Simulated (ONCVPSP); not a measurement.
**Cutoff test, radium (Ra), ONCV**

radium, optimised norm-conserving Vanderbilt (ONCV), made with ONCVPSP 4.0.1 (PBEsol, non-relativistic). Core [Xe] 4f14 5d10, reference 6s2 6p6 7s2. Waves: 6s+7s: rc 3.00 bohr, ncon 4, nbas 8, qcut 5 1/bohr, 2 projectors; 6p: rc 3.55 bohr, ncon 4, nbas 8, qcut 4.1 1/bohr, 2 projectors, debl 3.9 Ha; d scattering state at 0.21 Ha: rc 3.30 bohr, ncon 3, nbas 8, qcut 2.9 1/bohr, 2 projectors, debl 3.2 Ha. Local part: polynomial inside 2.00 bohr (lpopt 5, dvloc0 0 Ha). Core correction: Teter function, fcfact 5.25, rcfact 1.2.

In the d channel the program set the typed energies aside and used 0.050, 3.250 Ha.

Task: For each optimised wave give the share of its norm inside rc, the residual kinetic energy above qcut (Ha) and the cutoffs (Ha) for errors of 10, 1, 0.1 and 0.01 mHa per electron.

Result:

| wave | norm inside rc | residual KE | 10 mHa | 1 mHa | 0.1 mHa | 0.01 mHa |
| --- | --- | --- | --- | --- | --- | --- |
| 6s | 0.953 | 2.0e-08 | 5.1 | 7.0 | 8.5 | 9.8 |
| 7s | 0.071 | 3.7e-08 | 3.8 | 6.3 | 8.1 | 9.6 |
| 6p | 0.957 | 1.7e-08 | 2.5 | 3.3 | 4.0 | 5.0 |
| p projector 2 | 0.155 | 9.5e-06 | 5.4 | 6.6 | 7.3 | 8.3 |
| d projector 1 | 0.102 | 3.4e-05 | 1.9 | 3.0 | 3.9 | 6.5 |
| d projector 2 | 0.159 | 2.4e-01 | 5.9 | 13.5 | 30.4 | 49.7 |

The occupied waves need 7.0 Ha and 8.5 Ha for 1 and 0.1 mHa. Note: no bound ghost flagged; GHOST(+) flagged for s at 19.0 eV, p at 115.1 eV.

Cost: the ONCVPSP run behind this took 5 s of wall time on one thread (processor not recorded).
